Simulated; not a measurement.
Reactions of C2H9FSi2 (`CC[SiH2][SiH2]F`).

Calculated with an electronic-structure code (gas phase, PBE0-D4/def2-TZVP geometries, no zero-point term in ΔE). CBS: MP2 limit from def2 TZ/QZ plus the TZ coupled-cluster correction, frozen cores. This one scheme is used for every species, atoms too. Double bonds are as drawn, so ΔE can hold a change between cis and trans. Functionals use def2-TZVPP. B3LYP here is the variant with VWN-RPA as its local correlation; programs differ in this. Open shells (•) are unrestricted, without spin–orbit coupling. Spin–orbit coupling would lower the free atoms: a little for C, F, Si. def2 core potentials past Kr. For Ta outer-core shells are correlated without core-valence functions, so the limit isn't a true one: a few kJ/mol of doubt a bond, and 10 to 20 or more in all where bonds break to atoms. Each species was taken in one conformer, which may not be the lowest.

| reaction | PBE-D4 (kcal/mol) | HF/CBS(def2) (kcal/mol) | B3LYP-D4 (kcal/mol) | CCSD(T)/CBS(def2) (kcal/mol) |
| --- | --- | --- | --- | --- |
| `CC[SiH2][SiH2]F` + `[NH]=[Ta]([NH2])([NH2])[NH2]` → `C[N]=[Ta]([NH2])([NH2])[NH2]` + `C[SiH2][SiH2]F` | 0.7 | 1.8 | 0.9 | 2.1 |
| `CC[SiH2][SiH2]F` → `CC[SiH3]` + `F[SiH]` | 48.4 | 42.0 | 45.1 | 46.5 |
| `CC[SiH2][SiH2]F` → `CC(F)([SiH3])[SiH3]` | 52.9 | 57.4 | 53.2 | 55.3 |
| `CC[SiH2][SiH2]F` + `C/C=C/C` → `F[SiH2][SiH3]` + `C/C=C(/C)CC` | 6.0 | 6.8 | 5.9 | 5.5 |
| `CC[SiH2][SiH2]F` + H₂O → `O[SiH2][SiH2]F` + `CC` | -18.2 | -27.0 | -21.5 | -20.0 |
| `CC[SiH2][SiH2]F` → 2 C• + F• + 9 H• + 2 Si• | 1189.8 | 909.4 | 1184.7 | 1187.8 |
| `CC[SiH2][SiH2]F` + `C[SiH2][Al]([F])[F]` → `C[SiH2][SiH2][SiH2]F` + `C[CH2][Al]([F])[F]` | -1.6 | 0.6 | -1.6 | -1.2 |
| `CC[SiH2][SiH2]F` + CH₃SH → `CC[SiH2]SC` + `F[SiH3]` | -13.7 | -16.8 | -15.9 | -16.8 |
| `CC[SiH2][SiH2]F` → `CC(F)[SiH2][SiH3]` | 46.0 | 51.7 | 48.3 | 50.7 |
| `CC[SiH2][SiH2]F` + `CN(C)[SiH](O)O` → `CN([SiH2]F)[SiH](O)O` + `CC[SiH2]C` | -31.5 | -37.4 | -35.3 | -37.0 |

Largest T1 diagnostic: 0.018, for `[NH]=[Ta]([NH2])([NH2])[NH2]`.

Wall times of runs on species here (3 to 18 atoms): PBE0-D4/def2-TZVPP single point (23 runs), 0.2 to 15 s each on 2 to 4 threads, plus one NVIDIA H100 GPU for 7 of the runs; PBE0-D4/def2-TZVP vibrational analysis (12 runs), 0.8 s to 2.3 min each on 2 to 4 threads, plus one NVIDIA H100 GPU for one of the runs. They ran on various AMD EPYC, Arm Neoverse and Intel Xeon processors (where recorded). Some hosts and some GPUs were shared with other jobs. The program was a development build.
